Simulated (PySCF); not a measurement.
Vertical excitation energies

C4H4Se2.
SMILES: `C=C1[Se]C=C[Se]1`

The calculation used TDDFT wB97X-D/def2-SVPD, vertical, gas phase, core orbitals frozen in the response in PySCF. Isolated species at its PBE0-D3(BJ)/def2-SVP geometry, gas phase. Relativistic effects, spin–orbit coupling among them, are left out although an element past zinc is present.

Task: Predict the UV-vis stick spectrum at this level.

Result: 

```tsv
state	E (eV)	λ (nm)	f	symmetry	main configurations (H = HOMO, L = LUMO)
S1	3.53	351.1	0.0005	–	H→L (94%)
S2	4.61	268.8	0.063	B1 or B2	H→L+2 (98%)
S3	4.68	264.9	0.0001	–	H→L+3 (54%), H-1→L (25%), H→L+5 (10%)
S4	4.77	259.9	0.136	A1	H→L+1 (98%)
S5	5.27	235.1	0.014	B1 or B2	H→L+4 (89%)
S6	5.70	217.4	0.0001	–	H-1→L (55%), H→L+3 (26%), H→L+10 (9%)
S7	5.71	217.2	0.012	B1 or B2	H→L+7 (48%), H→L+6 (42%)
S8	5.84	212.2	0.0000	–	H→L+5 (72%), H-1→L (11%)
S9	6.11	203.0	0.0000	–	H→L+6 (48%), H→L+7 (40%)
S10	6.39	194.1	0.079	B1 or B2	H-1→L+1 (78%)
```

Triplets (Tamm–Dancoff): T1 3.28 eV, H→L (91%); T2 3.35 eV, H→L+1 (85%); T3 3.43 eV, H→L+2 (86%), H-2→L+2 (10%); T4 4.36 eV, H→L+3 (44%), H-1→L (34%).

The lowest singlet lies at 3.53 eV (351 nm, ultraviolet) and is dark (f under 0.0005); its leading configuration is HOMO→LUMO (94%). The most intense listed level is S4 at 4.77 eV (260 nm, f = 0.136), 1.24 eV above S1. S6/S7 lie within about 0.01 eV of each other. Löwdin shares by element: HOMO selenium 46%, carbon 29% or more (atoms not listed hold the other 24%); LUMO selenium 69%, carbon 18% or more. Of the 10 states listed, 5 reach f = 0.01 and 5 stay under 0.0005. The oscillator strengths of these states sum to 0.304; summed over the whole spectrum of an exact calculation they would give the number of electrons, 96 (Thomas–Reiche–Kuhn). Orbital energies (eV): HOMO-3 -10.70, HOMO-2 -10.57, HOMO-1 -9.31, HOMO -7.25, LUMO 0.87, LUMO+1 1.43, LUMO+2 1.43. No computed singlet lies in the visible range (380 to 750 nm); the lowest, at 351 nm, stands 0.27 eV above its violet end (3.26 eV). All these states lie below the vertical ionisation energy of 7.40 eV (ΔSCF). Symmetry labels in C2v follow from the direction of the transition dipole and are given only for states with f of 0.002 or more; B1 and B2 swap with the choice of axes. Singlets were solved by full linear response, triplets in the Tamm–Dancoff approximation.

Time and hardware: the TDDFT wB97X-D/def2-SVPD run behind this (10 atoms in its input) took 64 s of wall time on one thread (processor not recorded).
